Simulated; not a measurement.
Reactions of C3H6Si (`C#CC[SiH3]`).

Isolated molecules relaxed with PBE0-D4/def2-TZVP; ΔE leaves out vibrations. CBS: MP2 limit from def2 TZ/QZ plus the TZ coupled-cluster correction, frozen cores. This one scheme is used for every species, atoms too. Open shells (•) are unrestricted, without spin–orbit coupling. Spin–orbit coupling would lower the free atoms: a little for C, Si. Elements past krypton have def2 core potentials. For Se, Sn outer-core shells are correlated without core-valence functions, so the limit isn't a true one: a few kJ/mol of doubt a bond, and 10 to 20 or more in all where bonds break to atoms. Scalar relativity is left out up to krypton. Each species was taken in one conformer, which may not be the lowest.

(1) Order these by ΔE at CCSD(T)/CBS, lowest first. (Estimate.)
A. `C#CC[SiH3]` → `CC1=C[SiH2]1`
B. `C#CC[SiH3]` → 3 C• + 6 H• + Si•
C. `C#CC[SiH3]` + `[OH][SnH2][OH]` → `[OH][SnH2][O][SiH3]` + `C#CC`
D. `C#CC[SiH3]` + `O[CH2][ZnH]` → `[SiH3]O[CH2][ZnH]` + `C#CC`
E. `C#CC[SiH3]` + H₂Se → `C#CC[SeH]` + SiH₄
F. `C#CC[SiH3]` + `C#N` → `C#CCC#N` + SiH₄
G. `C#CC[SiH3]` → `CC#C[SiH3]`

Largest T1 diagnostic: 0.014, for `O[CH2][ZnH]`.

Answers

(1) C (-109.6 kJ/mol), D (-101.2 kJ/mol), G (-44.3 kJ/mol), A (-2.2 kJ/mol), F (+26.0 kJ/mol), E (+49.4 kJ/mol), B (+3818.7 kJ/mol).

Wall times of runs on species here (3 to 10 atoms): PBE0-D4/def2-TZVP relaxation (13 runs), 1.3 to 53 s each; PBE0-D4/def2-TZVP vibrational analysis (13 runs), 3.6 s to 2.7 min each. They ran on 2 to 4 threads of various AMD EPYC and Arm Neoverse processors (where recorded). Some hosts were shared, and the program was a development build.
